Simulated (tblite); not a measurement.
Compound: C4H2BrClP2.
SMILES with atom numbers: `[Cl:1][c:2]1[p:3][cH:4][cH:5][c:6]([Br:7])[p:8]1` (hydrogens: H9 on C4; H10 on C5)

Computed with GFN2-xTB (tblite), gas phase: L-BFGS steps from a force-field or distance-geometry start until the largest atomic force falls under 0.01 eV/Å.

Step 1: E = -630.6058 eV
```
atom  x, y, z in Å  |  force x, y, z in eV/Å
Cl1     3.6906   -0.8882   -0.0742   -1.232   0.273   0.016
C2      1.9804   -0.4420   -0.0493   -1.471   0.380   0.078
P3      1.4387    1.2213   -0.0160    0.975   1.585  -0.049
C4     -0.3123    1.3855    0.0060    0.765   0.152   0.070
C5     -1.2584    0.4003    0.0289   -0.238  -0.098  -0.083
C6     -0.9269   -0.9352    0.0062    0.713   0.130   0.021
Br7    -2.3693   -2.2070    0.0217    0.442   0.077   0.000
P8      0.6988   -1.6356   -0.0213    0.071  -2.057  -0.047
H9     -0.6330    2.4364    0.0271    0.225  -0.523  -0.022
H10    -2.2998    0.6691    0.0483   -0.251   0.080   0.015
```

Step 2: E = -630.9140 eV
```
atom  x, y, z in Å  |  force x, y, z in eV/Å
Cl1     3.6464   -0.8783   -0.0736   -1.193   0.280   0.015
C2      1.9299   -0.4296   -0.0467   -1.291   0.188   0.075
P3      1.4783    1.2879   -0.0177   -0.062  -0.205  -0.035
C4     -0.2900    1.3795    0.0086    0.565   0.271   0.040
C5     -1.2686    0.4023    0.0258    1.114  -0.017  -0.055
C6     -0.9035   -0.9250    0.0071    0.580  -0.594  -0.002
Br7    -2.3535   -2.2048    0.0217    0.348   0.078   0.001
P8      0.7026   -1.7201   -0.0230    0.023   0.245  -0.028
H9     -0.6257    2.4215    0.0264    0.126  -0.325  -0.011
H10    -2.3071    0.6713    0.0488   -0.209   0.079   0.001
```

Question: Estimate the geometry and energy of step 3. (The exact step hangs on the optimiser's Hessian estimate; all steps are aligned on step 2, rigid shifts and turns removed.)

Answer: E = -631.0130 eV, largest force 1.121 eV/Å
```
atom  x, y, z in Å  |  force x, y, z in eV/Å
Cl1     3.6110   -0.8702   -0.0731   -1.092   0.252   0.014
C2      1.8918   -0.4228   -0.0446   -0.902   0.183   0.057
P3      1.4917    1.3094   -0.0189   -0.270  -0.647  -0.024
C4     -0.2752    1.3773    0.0101    0.535   0.506   0.017
C5     -1.2524    0.4051    0.0238    0.600  -0.338  -0.016
C6     -0.8867   -0.9301    0.0074    0.375  -0.459  -0.009
Br7    -2.3423   -2.2029    0.0217    0.283   0.074   0.002
P8      0.7047   -1.7469   -0.0241   -0.059   0.697  -0.016
H9     -0.6215    2.4127    0.0260    0.085  -0.194  -0.005
H10    -2.3124    0.6730    0.0490    0.445  -0.074  -0.020
```

The energy changes by -0.0990 eV. The first-order estimate −F·Δx gives -0.1308 eV and the mean of the old and new forces, exact on a quadratic surface, -0.0991 eV. The step makes an angle of 42° with the force vector and moves no atom by more than 0.039 Å.

What follows is the cost of the whole relaxation. Hardware: Arm Neoverse N1, one thread, shared host. Cost: 0.27 s.
